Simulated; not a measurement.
Species: Gd49+. Configuration: [Ne] 3s2 3p3. All-electron calculation, Dirac Kohn-Sham, PBE, spin-unpolarised, spherical densities, finite nucleus; open shells are shared between the two j in proportion to 2j + 1; Fermi nuclear charge, rms radius 5.1569 fm. Program: a radial shooting solver on a logarithmic mesh with Libxc functionals.

Normalised radial functions P(r) = r R(r) (large component), r in bohr:

| r | 2p3/2 |
|---|---|
| 0.0008769 | 0.0056 |
| 0.001208 | 0.0103 |
| 0.001676 | 0.0192 |
| 0.002309 | 0.0350 |
| 0.003205 | 0.0643 |
| 0.004449 | 0.1170 |
| 0.006127 | 0.2068 |
| 0.008505 | 0.3631 |
| 0.01171 | 0.6117 |
| 0.01626 | 1.0044 |
| 0.02257 | 1.5628 |
| 0.03108 | 2.2410 |
| 0.04315 | 2.9367 |
| 0.0599 | 3.3559 |
| 0.08249 | 3.1926 |
| 0.1145 | 2.3582 |
| 0.1577 | 1.2556 |
| 0.2189 | 0.4115 |
| 0.3039 | 0.0699 |
| 0.4185 | 0.0052 |
| 0.5809 | 0.0001 |

2p3/2: eigenvalue -10434.8 eV, 0 radial nodes, <r> = 0.0830 bohr, 90 % of the charge inside 0.134 bohr.

The calculation behind this took 0.07 s (wall time) on one thread (processor not recorded).
